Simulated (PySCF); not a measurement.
CH$_{7}$ClSi$_{2}$, singlet, geometry from GFN2-xTB; HF/6-31G, IEF-PCM(water) run with PySCF.

A correct input:

The PySCF input:
```python
from pyscf import gto, scf, solvent

mol = gto.Mole()
mol.atom = '''
    Si   -2.13817092   -0.17200780   -0.17448338
    C    -0.52500369   -1.10104477   -0.58321748
    Si    1.00365869   -0.60149316    0.42052471
    Cl    1.45751809    1.32582424    0.02739657
    H    -1.97520985    1.25933847   -0.42278547
    H    -2.47976387   -0.40452065    1.23086803
    H    -3.20726069   -0.69714796   -1.02924080
    H    -0.31151928   -0.96976668   -1.64523740
    H    -0.69402488   -2.16854412   -0.44149243
    H     0.75696625   -0.71744811    1.85616039
    H     2.16619837   -1.40564084    0.04071226
'''
mol.basis = '6-31g'
mol.verbose = 4
mol.build()

mf = scf.RHF(mol)
mf = mf.PCM()
mf.with_solvent.method = 'IEF-PCM'
mf.with_solvent.eps = 78.3553
mf.kernel()
```

It converges to -1079.17019 Eh.

Edit:
```diff
 mf = scf.RHF(mol)
-mf = mf.PCM()
-mf.with_solvent.method = 'IEF-PCM'
-mf.with_solvent.eps = 78.3553
+mf.PCM()
 mf.kernel()
```

Q: Predict the outcome of the edited job.

A: mf.PCM() returns a new object, which wasn't kept. The run ends without an error, but with the wrong result: -1079.16412 Eh against -1079.17019 Eh for the correct input (3.81 kcal/mol).

Edit:
```diff
 mf.with_solvent.method = 'IEF-PCM'
-mf.with_solvent.eps = 78.3553
+mf.with_solvent.eps = 'water'
 mf.kernel()
```

Q: What does the program do after this edit?

A: Eps was given the solvent's name. The program stops before any SCF cycle: `TypeError: unsupported operand type(s) for -: 'str' and 'float'`.

Edit:
```diff
 mf = mf.PCM()
-mf.with_solvent.method = 'IEF-PCM'
+mf.with_solvent.method = 'IEFPCM-SMD'
 mf.with_solvent.eps = 78.3553
```

Q: What happens when this is run?

A: The model's name is misspelt. The program stops before any SCF cycle: `RuntimeError: Unknown implicit solvent model: IEFPCM-SMD`.
